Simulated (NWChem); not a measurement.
```json
[
 {"": "A", "SMILES": "[SiH3]B(Cl)Cl", "formula": "BSiH3Cl2", "geometry optimised at": "PBE0/def2-SVP"},
 {"": "B", "SMILES": "C(=C\\C)(/Cl)C", "formula": "C4H7Cl", "geometry optimised at": "B3LYP/6-31G* (spherical d)"},
 {"": "C", "SMILES": "[Cl][Pb][I]", "formula": "PbICl, singlet", "geometry optimised at": "PBE-D3(BJ)/def2-SVP"},
 {"": "D", "SMILES": "C[O][AlH2]", "formula": "CH5AlO", "geometry optimised at": "PBE0/def2-SVP"}
]
```

Question: Rank by dipole moment, lowest first, as NWChem gives it at SCAN/def2-SVP; def2 core potentials past Kr. Flexible species stand in one conformer each, which need not be the lowest.

Answer: A (0.21 D), D (1.03 D), B (2.09 D), C (4.01 D)
